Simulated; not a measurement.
Task: Isoelectronic series with 64 electrons, all held in the configuration [Kr] 4d10 4f14 5s2 5p2, which need not be the ground one along the series. Calculated with a radial shooting solver on a logarithmic mesh with Libxc functionals: Dirac Kohn-Sham, PBE, spin-unpolarised, spherical densities, point nucleus; open shells fill j = l - 1/2 first. Total energies (hartree) and orbital eigenvalues (eV):

| ion | E (hartree) | 5p1/2 | 5s1/2 |
|---|---|---|---|
| Fr23+ | -24122.1992 | -662.1524 | -718.3636 |
| Ra24+ | -24821.7557 | -707.6426 | -765.8927 |
| Ac25+ | -25534.3711 | -754.5968 | -814.9095 |
| Th26+ | -26260.2575 | -803.0282 | -865.4282 |
| Pa27+ | -26999.6383 | -852.9510 | -917.4639 |
| U28+ | -27752.7492 | -904.3806 | -971.0332 |
| Np29+ | -28519.8382 | -957.3336 | -1026.154 |
| Pu30+ | -29301.1677 | -1011.828 | -1082.844 |
| Am31+ | -30097.0146 | -1067.882 | -1141.125 |
| Cm32+ | -30907.6720 | -1125.516 | -1201.018 |
| Bk33+ | -31733.4507 | -1184.753 | -1262.545 |
| Cf34+ | -32574.6799 | -1245.614 | -1325.732 |
| Es35+ | -33431.7097 | -1308.124 | -1390.603 |
| Fm36+ | -34304.9124 | -1372.309 | -1457.188 |
| Md37+ | -35194.6846 | -1438.198 | -1525.515 |
| No38+ | -36101.4498 | -1505.819 | -1595.617 |
| Lr39+ | -37025.6608 | -1575.204 | -1667.526 |

Estimate the row of Rf40+.

Result: E (hartree) -37967.8025; 5p1/2 -1646.387; 5s1/2 -1741.278.

Run times: 18 timed runs behind this needed 0.2 to 6 s of wall time each (median 0.21 s), on one thread of Arm Neoverse N1. The hosts were shared with other jobs, which can slow a run.
